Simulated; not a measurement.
Reactions of C₃H₁₀OSi₂ (`C=C[SiH](C)O[SiH3]`).

Program: an electronic-structure code. Geometries: PBE0-D4/def2-TZVP. ΔE: electronic, gas phase. CBS: MP2 limit from def2 TZ/QZ plus the TZ coupled-cluster correction, frozen cores. This one scheme is used for every species. Functionals use def2-TZVPP. Each species was taken in one conformer, which may not be the lowest.

| reaction | PBE0-D4 (kcal/mol) | CCSD(T)/CBS(def2) (kcal/mol) |
| --- | --- | --- |
| `C=C[SiH](C)O[SiH3]` + H₂S → `C=C[SiH](C)S` + `O[SiH3]` | 10.4 | 12.8 |
| `C=C[SiH](C)O[SiH3]` + `NCF` → `C=CNCF` + `C[SiH2]O[SiH3]` | 9.9 | 11.9 |
| `C=C[SiH](C)O[SiH3]` + CH₄ → `C[SiH](C)O[SiH3]` + `C=C` | 2.1 | 1.9 |
| `C=C[SiH](C)O[SiH3]` + `C=C(F)S` → `C=C(F)S[SiH3]` + `C=C[SiH](C)O` | 9.4 | 11.6 |

Largest T1 diagnostic: 0.013, for `C=C(F)S[SiH3]`.

Wall times of runs on species here: PBE0-D4/def2-TZVP vibrational analysis (10 runs), 1.7 s to 7.6 min each. They ran on 2 to 4 threads of various AMD EPYC and Arm Neoverse processors (where recorded), plus one NVIDIA H100 GPU for one of the runs. Some shared hosts and GPUs; development build.
